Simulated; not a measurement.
`C#CN[AsH][SiH3]` + CH₃OH → `O[AsH][SiH3]` + `C#CNC`  (formal exchange of groups at the As–N bond)

Gas-phase electronic energies from the program, PBE0-D4/def2-TZVP geometries. CBS: MP2 limit from def2 TZ/QZ plus the TZ coupled-cluster correction, frozen cores. This one scheme is used for every species. DFT in def2-TZVPP. For As outer-core shells are correlated without core-valence functions, which leaves a few kJ/mol of doubt a bond. Scalar relativity is left out up to krypton. One conformer a species, not always the lowest.

`C#CN[AsH][SiH3]`:

```xyz
11

C    -1.721   -0.331   -2.485
C    -1.503   -0.142   -1.316
N    -1.269    0.116   -0.027
As    0.044    1.396    0.398
Si    1.769   -0.119    1.033
H    -1.933   -0.500   -3.513
H    -1.362   -0.678    0.590
H    -0.416    1.560    1.843
H     1.201   -1.241    1.829
H     2.403   -0.664   -0.194
H     2.786    0.602    1.843
```

CH₃OH:

Z-matrix (Å, degrees):
```
C
O 1 1.409
H 1 1.097 2 112.4
H 1 1.090 2 107.0 3 -118.5
H 1 1.097 2 112.4 3 123.0
H 2 0.959 1 108.5 3 -61.6
```

`O[AsH][SiH3]`:

```xyz
8

O    -1.473    0.167    1.253
As    0.325    0.401    1.211
Si    0.583   -0.447   -0.991
H    -1.715   -0.073    2.151
H     0.307    1.843    0.699
H     1.934   -0.051   -1.472
H    -0.457    0.089   -1.905
H     0.496   -1.929   -0.946
```

`C#CNC`:

Cartesian coordinates in Å:
```
C 0.272 0.602 2.101
C 0.389 0.484 0.909
N 0.472 0.382 -0.422
C -0.487 -0.471 -1.104
H 0.175 0.721 3.153
H 1.415 0.317 -0.774
H -0.358 -0.356 -2.180
H -1.496 -0.149 -0.843
H -0.382 -1.530 -0.841
```

```json
{"level": "B2PLYP", "ΔE (eV)": "-0.30"}
{"level": "CCSD/def2-TZVPP", "ΔE (eV)": "-0.26"}
```

(1) What does CCSD(T)/CBS give? (Best estimate.)

Largest T1 diagnostic among the species: 0.013.

Results:

(1) Computed: -0.28 eV. The listed levels differ from it by -0.02, 0.02 eV.

In def2-TZVPP, CCSD(T) changes the Hartree–Fock value by +0.03 eV (the triples alone add +0.01 eV) and MP2 changes it by +0.04 eV. At CCSD(T), def2-SVP lies +0.05 eV from the extrapolated value and def2-TZVPP +0.02 eV.

CCSD(T)/CBS has its own doubt, a few kJ/mol and more with outer-core shells, so smaller differences from it don't rank the levels.

Wall-clock times of runs on species here (6 to 11 atoms): PBE0-D4/def2-TZVPP single point (4 runs), 1.2 to 6 s each; CCSD(T)/def2-SVP single point (4 runs), 0.55 to 14 s each; PBE0-D4/def2-TZVP relaxation (4 runs), 6 to 49 s each; CCSD(T)/def2-TZVPP single point (4 runs), 6.5 s to 5.9 min each; PBE0-D4/def2-TZVP vibrational analysis (4 runs), 29 s to 5.2 min each. They ran on 2 to 4 threads of AMD EPYC 7R43 or Arm Neoverse V1 (where recorded). Some hosts were shared with other jobs. The program was a development build.
